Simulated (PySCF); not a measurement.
r2SCANh on Po⁻ (polonium, charge -1), [Xe] 4f14 5d10 6s2 6p5, 2P determinant. All numbers are calculated (PySCF 2.14, scalar relativity through the core potential, in aug-cc-pVDZ-PP with ECP60MDF).

```
cycle= 1 E= -237.943092144545  delta_E= -0.00494  |g|= 0.0158  |ddm|= 0.303
cycle= 2 E= -237.94312704419  delta_E= -3.49e-05  |g|= 0.0181  |ddm|= 0.102
cycle= 3 E= -237.943353472584  delta_E= -0.000226  |g|= 0.00106  |ddm|= 0.0514
cycle= 4 E= -237.943355157149  delta_E= -1.68e-06  |g|= 0.000249  |ddm|= 0.00642
cycle= 5 E= -237.943355339443  delta_E= -1.82e-07  |g|= 5.5e-05  |ddm|= 0.00169
cycle= 6 E= -237.943355359089  delta_E= -1.96e-08  |g|= 9.47e-06  |ddm|= 0.000746
cycle= 7 E= -237.943355359296  delta_E= -2.07e-10  |g|= 5.27e-07  |ddm|= 8.17e-05
converged SCF energy = -237.943355359296  <S^2> = 0.75432539  2S+1 = 2.0043207
```

Highest occupied orbital energy: 0.330 eV; ⟨L²⟩ = 2.02; populations by l: s 4.00, p 11.00, d 10.00.

Can this result be used?

With care. Self-consistency was reached. Energies and moments cover only the electrons outside the core potential. Spin-orbit coupling, absent here, splits the open shell strongly. At r2SCANh the highest occupied level has a positive energy, so only the finite basis holds that electron; in a semilocal or global hybrid functional this comes from self-interaction and does not mean that the real anion is unbound.
